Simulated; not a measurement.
An input meant for Sn₂₁H₃₂, a nanocrystal cut from cubic tin (charge 0, singlet; atoms displaced at random, 0.03 Å in each coordinate).

```yaml
crystal:
  periodic: [false, false, false]
  atoms:
    - {symbol: Sn, position_ang: [-11.762068, 4.515347, -1.919736]}
    - {symbol: Sn, position_ang: [-5.095902, -10.214620, 5.054572]}
    - {symbol: Sn, position_ang: [2.715008, -9.905674, -1.851096]}
    - {symbol: Sn, position_ang: [-4.550723, -2.595824, -1.954652]}
    - {symbol: Sn, position_ang: [-4.494346, 4.577862, 5.008439]}
    - {symbol: Sn, position_ang: [2.622161, -2.663190, 5.120158]}
    - {symbol: Sn, position_ang: [2.775008, 4.573136, -2.162787]}
    - {symbol: Sn, position_ang: [-4.445913, 11.666677, -1.953174]}
    - {symbol: Sn, position_ang: [10.065748, -2.605030, -1.942577]}
    - {symbol: Sn, position_ang: [10.286940, 5.044435, 4.958173]}
    - {symbol: Sn, position_ang: [-7.966378, -6.023823, 1.603325]}
    - {symbol: Sn, position_ang: [-8.391949, 0.673315, -5.572824]}
    - {symbol: Sn, position_ang: [-8.092090, 8.066832, 1.457139]}
    - {symbol: Sn, position_ang: [-1.069716, -6.518376, -5.456491]}
    - {symbol: Sn, position_ang: [-1.028176, -13.374535, 1.751823]}
    - {symbol: Sn, position_ang: [6.225176, -6.321410, 1.545305]}
    - {symbol: Sn, position_ang: [-0.772282, 8.298143, -5.593273]}
    - {symbol: Sn, position_ang: [6.641906, 1.146135, -5.543298]}
    - {symbol: Sn, position_ang: [-0.922136, 0.869478, 1.369527]}
    - {symbol: Sn, position_ang: [6.045434, 8.109789, 1.806557]}
    - {symbol: Sn, position_ang: [13.448298, 0.948273, 1.684384]}
    - {symbol: H, position_ang: [-14.143433, 6.560274, -3.912398]}
    - {symbol: H, position_ang: [-13.925557, 2.168752, 0.453444]}
    - {symbol: H, position_ang: [-7.553202, -12.780116, 6.668261]}
    - {symbol: H, position_ang: [-3.250234, -8.611062, 7.770036]}
    - {symbol: H, position_ang: [4.747302, -12.210779, -4.098144]}
    - {symbol: H, position_ang: [-6.706283, 2.248398, 7.284618]}
    - {symbol: H, position_ang: [-2.261485, 6.620025, 7.337874]}
    - {symbol: H, position_ang: [0.304302, -4.786008, 7.270074]}
    - {symbol: H, position_ang: [4.779386, -0.443305, 7.310095]}
    - {symbol: H, position_ang: [-6.511693, 14.270780, -4.213428]}
    - {symbol: H, position_ang: [-2.328579, 13.873144, 0.391107]}
    - {symbol: H, position_ang: [12.331455, -4.993521, -4.081990]}
    - {symbol: H, position_ang: [8.597419, 3.126136, 7.919996]}
    - {symbol: H, position_ang: [12.798417, 7.728051, 6.467000]}
    - {symbol: H, position_ang: [-10.771169, -7.899224, -0.396118]}
    - {symbol: H, position_ang: [-10.014051, -3.686052, 4.062951]}
    - {symbol: H, position_ang: [-10.690579, -1.662532, -7.385495]}
    - {symbol: H, position_ang: [-6.519696, 2.779671, -8.185363]}
    - {symbol: H, position_ang: [-10.276738, 10.255329, 3.702272]}
    - {symbol: H, position_ang: [-3.422595, -8.941425, -7.321826]}
    - {symbol: H, position_ang: [0.882411, -4.592319, -8.218356]}
    - {symbol: H, position_ang: [-2.935417, -15.874161, -0.675251]}
    - {symbol: H, position_ang: [1.143696, -15.707051, 3.988720]}
    - {symbol: H, position_ang: [8.543271, -8.480622, 3.751640]}
    - {symbol: H, position_ang: [-2.604942, 6.606983, -8.189381]}
    - {symbol: H, position_ang: [1.648210, 10.819060, -7.363280]}
    - {symbol: H, position_ang: [4.531633, -0.779838, -8.134862]}
    - {symbol: H, position_ang: [8.949120, 3.369111, -7.415735]}
    - {symbol: H, position_ang: [3.736363, 9.996269, 4.020321]}
    - {symbol: H, position_ang: [7.800012, 10.797161, -0.378986]}
    - {symbol: H, position_ang: [15.512951, -1.204606, 3.961435]}
    - {symbol: H, position_ang: [15.885831, 3.001664, -0.519740]}
basis:
  gaussian: {orbitals: def2-TZVP, fitting: {mean_field: def2-universal-jkfit}}
hamiltonian: {xc: {name: SPW92}}
scf: {lower_state_search: off}
```

```sh
$ dft run in.yaml --threads 11 --pin off --events-out ev --progress --plain --max-ram 174080MiB --backend cuda --devices 0, --max-vram 75GiB
```

It prints (some lines left out):

```
Functional definition: SPW92
  name "SPW92"
  cite "Dirac, Proc. Camb. Phil. Soc. 26, 376 (1930) doi:10.1017/S0305004100016108"
  cite "Slater, Phys. Rev. 81, 385 (1951) doi:10.1103/PhysRev.81.385"
  cite "Perdew & Wang, Phys. Rev. B 45, 13244 (1992) doi:10.1103/PhysRevB.45.13244"
  exchange = slater_x
  correlation = pw_c
these checks for a lower state are left out or cut short: stability, starts, cluster_reference, orbital_swaps, neighbouring_geometries, increment
5154 factors; integrals over basis functions are off by at most 1.4e0 eV
mean field evaluation 1: about -122448.0692 eV, gradient 1.3e2 eV
mean field evaluation 2: about -121191.8919 eV, gradient 3.3e2 eV
mean field evaluation 4: about -121478.6855 eV, gradient 2.4e2 eV
mean field evaluation 8: about -122642.5953 eV, gradient 1.1e1 eV
mean field evaluation 16: about -122644.2593 eV, gradient 5.9e-1 eV
mean field evaluation 32: about -122644.2820 eV, gradient 1.3e-3 eV
mean field -122644.28195752 eV, -4507.0942306589 hartree, gradient 2.4e-6 eV, S^2 0.000000; 0 other end points of the search recorded, 0 dependent functions left out
reference -122644.28237588 eV, -4507.0942460330 hartree; 247, 247 occupied and 995, 995 virtual orbitals, 5154 factors
Total energy: -122644.28237588 eV, -4507.0942460330 hartree
Checks for a lower state left out: stability, starts, cluster_reference, orbital_swaps, neighbouring_geometries, increment
```

Task: What is wrong with this run?

Result: The geometry is stretched to more than twice its size. The calculation finished and met its thresholds. The result belongs to that input, not to the species as meant.

Timing: the calculation behind this (53 atoms in its input) needed 40 s of wall time on one NVIDIA H100 GPU, with 11 threads of AMD EPYC 7R13. The host was shared with other jobs. The program was a development build.
